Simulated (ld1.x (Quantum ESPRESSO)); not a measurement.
**neodymium (Nd): TM pseudisation with PBEsol, fully relativistic reference atom.**

neodymium (Nd), norm-conserving Troullier–Martins (Kleinman–Bylander form), made with ld1.x (Quantum ESPRESSO) 7.5 (PBEsol, fully relativistic). Core [Kr] 4d10 5s2, reference 4f4 5p6 5d0 6s1 6p1. Waves: 5p (bound): rc 1.65 bohr; 5d (bound, empty): rc 2.35 bohr; 4f (bound): rc 1.40 bohr; 6s (bound): rc 3.00 bohr. Local part: the s channel. Core correction: none.

Open shells are filled in proportion to 2j + 1 (rel_dist='average').

Occupied shells without a wave of their own: 6p. They enter only through the test configuration that unscreens the potential.

All-electron outer shells of the reference configuration (PBEsol, scalar-relativistic, ld1.x):

| shell | level (eV) | outermost node (bohr) | outermost maximum (bohr) |
| --- | --- | --- | --- |
| 4d | -117.75 | 0.29 | 0.62 |
| 5s | -41.73 | 0.72 | 1.32 |
| 5p | -23.32 | 0.77 | 1.50 |
| 6s | -4.17 | 1.77 | 3.74 |
| 4f | -2.97 | – | 0.67 |
| 5d | -2.84 | 0.88 | 2.18 |
| 6p | -1.78 | 2.12 | 4.98 |

Calculated quality:

- Cutoffs needed: 180 Ry and 260 Ry (the cutoffs (Ry, on a coarse ladder) from which the occupation-weighted sum of valence levels, in a spherical-Bessel basis at the reference potential, stays within 10 and 1 mRy of its value at 400 Ry)
- Ghost test: no extra level below or beside the all-electron valence levels (p1/2, p3/2, d3/2, d5/2, f5/2, f7/2, s tested) (spherical-Bessel basis up to 400 Ry, 20 bohr box)
- Largest excitation error: -1125 meV (all-electron minus pseudo) for 4f2 5p6 5d0 6s0 6p0, out of 7 test configurations

The potential misses its own reference levels by up to 0.3 eV.

Generation and tests took about 4.2 s on one core of a shared server CPU.
